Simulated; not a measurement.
The thorium ion Th2+, 88 electrons, occupied as [Rn] 6d1 7s1 (not the ground configuration). Calculated with a radial shooting solver on a logarithmic mesh with Libxc functionals: non-relativistic Kohn-Sham, PBE, spin-unpolarised, spherical densities, point nucleus; relativity is left out, which matters for an element this heavy.

Radial electron density D(r) = 4 pi r^2 rho(r):

```
   r/bohr * D(r) (the largest magnitude, 166, reaches the edge; | marks zero)
0.0006531 |*
0.0007664 |*
0.0008922 |*
 0.001047 | *
 0.001229 |  *
 0.001442 |   *
 0.001692 |    *
  0.00197 |     *
 0.002312 |       *
 0.002713 |         *
 0.003183 |            *
 0.003736 |               *
 0.004384 |                  *
 0.005104 |                      *
 0.005989 |                          *
 0.007029 |                              *
 0.008248 |                                 *
 0.009679 |                                    *
  0.01127 |                                     *
  0.01322 |                                      *
  0.01552 |                                     *
  0.01821 |                                    *
  0.02137 |                                   *
  0.02488 |                                    *
  0.02919 |                                       *
  0.03426 |                                            *
   0.0402 |                                                  *
  0.04718 |                                                      *
  0.05493 |                                                      *
  0.06446 |                                                   *
  0.07564 |                                               *
  0.08876 |                                              *
   0.1042 |                                                 *
   0.1222 |                                                    *
   0.1423 |                                                   *
    0.167 |                                             *
    0.196 |                                    *
     0.23 |                                 *
   0.2699 |                                    *
   0.3142 |                                      *
   0.3687 |                                  *
   0.4327 |                        *
   0.5077 |               *
   0.5958 |           *
   0.6937 |           *
    0.814 |          *
   0.9553 |       *
    1.121 |    *
    1.315 |  *
    1.531 |  *
    1.797 | *
    2.109 | *
    2.475 |*
    2.904 |*
    3.408 *
    3.968 *
    4.656 *
    5.464 *
    6.412 *
    7.525 *
     8.76 *
    10.28 *
```

D(r) has 4 maxima, at r = 0.0126, 0.0519, 0.130, 0.314 bohr, and minima at 0.0215, 0.0860, 0.228 bohr, inside which lie 1.92, 11.40, 30.73 electrons.

Timing: the run behind this needed 0.19 s of wall time on one thread (processor not recorded).
